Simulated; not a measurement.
Rh4+, configuration [Kr] 4d4 5d1 (not the ground configuration). All-electron calculation, scalar-relativistic Kohn-Sham, PBE, spin-unpolarised, spherical densities, point nucleus. Program: a radial shooting solver on a logarithmic mesh with Libxc functionals.

Unscreened Slater integrals over Kohn-Sham orbitals (cm^-1).

\begin{tabular}{lr}
integral & value \\ \hline
F0(5d,5d) & 60227 \\
F2(5d,5d) & 32495 \\
F4(5d,5d) & 22308 \\
F0(5d,4d) & 76406 \\
F2(5d,4d) & 19620 \\
F4(5d,4d) & 9241.3 \\
G0(5d,4d) & 5222.0 \\
G2(5d,4d) & 6437.5 \\
G4(5d,4d) & 5287.8 \\
F0(5d,4p) & 78278 \\
F2(5d,4p) & 17025 \\
G1(5d,4p) & 8220.5 \\
G3(5d,4p) & 6159.1 \\
F0(5d,4s) & 79005 \\
G2(5d,4s) & 7836.3 \\
F0(4d,4d) & 156550 \\
F2(4d,4d) & 80028 \\
F4(4d,4d) & 53068 \\
F0(4d,4p) & 170650 \\
F2(4d,4p) & 86413 \\
G1(4d,4p) & 109170 \\
G3(4d,4p) & 67428 \\
F0(4d,4s) & 175820 \\
G2(4d,4s) & 81409 \\
F0(4p,4p) & 189680 \\
F2(4p,4p) & 100180 \\
F0(4p,4s) & 196990 \\
G1(4p,4s) & 134290 \\
F0(4s,4s) & 205380 \\
\end{tabular}

Derived for the open shells (J is the average intra-shell exchange parameter used in DFT+U). 4d: Racah B = F2/49 - 5 F4/441 = 1032 cm^-1, C = 35 F4/441 = 4212 cm^-1, C/B = 4.08, F4/F2 = 0.663, J = (F2 + F4)/14 = 9507 cm^-1. 5d: Racah B = F2/49 - 5 F4/441 = 410.2 cm^-1, C = 35 F4/441 = 1770 cm^-1, C/B = 4.32, F4/F2 = 0.686, J = (F2 + F4)/14 = 3914 cm^-1.

The run behind this needed 0.15 s of wall time on one thread of Arm Neoverse N1. The host was shared with other jobs, which can slow a run.
